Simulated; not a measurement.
Species: neutral plutonium. Configuration: [Rn] 5f6 7s1 7f1 (not the ground configuration).

All-electron calculation, Dirac Kohn-Sham, PBE, spin-unpolarised, spherical densities, point nucleus; open shells are shared between the two j in proportion to 2j + 1. Program: a radial shooting solver on a logarithmic mesh with Libxc functionals.

Energy parts (eV):
part                       energy
total                  -807955.24
kinetic                1004107.27
electron-nucleus      -2098548.39
Hartree                 300047.41
exchange-correlation    -13561.53

Orbitals (lengths in bohr, moments of r in powers of bohr):
| orbital | occ. | eigenvalue (eV) | <r^4> | small-component weight |
|---|---|---|---|---|
| 1s1/2 | 2 | -122107.9 | 1.739e-07 | 1.34e-01 |
| 2s1/2 | 2 | -22993.04 | 0.00002336 | 3.18e-02 |
| 2p1/2 | 2 | -22178.80 | 0.00001330 | 3.19e-02 |
| 2p3/2 | 4 | -17913.72 | 0.00002606 | 2.67e-02 |
| 3s1/2 | 2 | -5846.141 | 0.0008303 | 1.09e-02 |
| 3p1/2 | 2 | -5477.601 | 0.0007024 | 1.09e-02 |
| 3p3/2 | 4 | -4489.169 | 0.001146 | 9.36e-03 |
| 3d3/2 | 4 | -3913.737 | 0.0007213 | 9.26e-03 |
| 3d5/2 | 6 | -3715.803 | 0.0008287 | 8.88e-03 |
| 4s1/2 | 2 | -1510.521 | 0.01667 | 4.00e-03 |
| 4p1/2 | 2 | -1343.699 | 0.01691 | 3.90e-03 |
| 4p3/2 | 4 | -1083.206 | 0.02630 | 3.31e-03 |
| 4d3/2 | 4 | -820.0533 | 0.02726 | 3.10e-03 |
| 4d5/2 | 6 | -772.5186 | 0.03075 | 2.96e-03 |
| 4f5/2 | 6 | -426.3275 | 0.03159 | 2.62e-03 |
| 4f7/2 | 8 | -413.7091 | 0.03349 | 2.56e-03 |
| 5s1/2 | 2 | -340.5775 | 0.2935 | 1.31e-03 |
| 5p1/2 | 2 | -274.8760 | 0.3499 | 1.21e-03 |
| 5p3/2 | 4 | -211.6638 | 0.5506 | 1.01e-03 |
| 5d3/2 | 4 | -115.9542 | 0.9188 | 8.08e-04 |
| 5d5/2 | 6 | -106.5671 | 1.053 | 7.62e-04 |
| 5f5/2 | 2.57143 | -7.3587 | 15.27 | 3.36e-04 |
| 5f7/2 | 3.42857 | -6.3388 | 19.36 | 3.17e-04 |
| 6s1/2 | 2 | -53.7301 | 7.335 | 3.14e-04 |
| 6p1/2 | 2 | -34.8752 | 12.24 | 2.47e-04 |
| 6p3/2 | 4 | -24.9962 | 22.65 | 1.82e-04 |
| 7s1/2 | 1 | -7.7255 | 389.8 | 4.21e-05 |
| 7f5/2 | 0.428571 | -0.3678 | 1127000 | 9.43e-07 |
| 7f7/2 | 0.571429 | -0.3670 | 1125000 | 1.01e-06 |

The highest occupied level is 7f7/2 at -0.367 eV. Summed over all electrons, <r^2> = 991.6 bohr^2, which gives a Langevin (diamagnetic) susceptibility term of -785 x 10^-6 cm^3/mol. The density falls to 0.001 e/bohr^3 at r = 4.60 bohr.

The run behind this took 0.34 s of wall time on one thread (processor not recorded).
